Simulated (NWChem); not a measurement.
```tsv
	SMILES	formula	geometry optimised at
A	CC(=O)[SiH2]O	C2H6O2Si	B3LYP/6-31G* (spherical d)
B	O=CC[SiH2]O	C2H6O2Si	B3LYP/6-31G* (spherical d)
C	FC[SiH2][SiH3]	CH7FSi2	PBE0/def2-SVP
D	O=C1C[C@H](F)[C@@H]1F	C4H4F2O	PBE0/def2-SVP
```

Task: Rank by dipole moment, lowest first, as NWChem gives it at CAM-B3LYP/def2-SVP. Flexible species stand in one conformer each, which need not be the lowest.

Result: C (1.50 D), B (2.40 D), A (2.70 D), D (3.88 D)
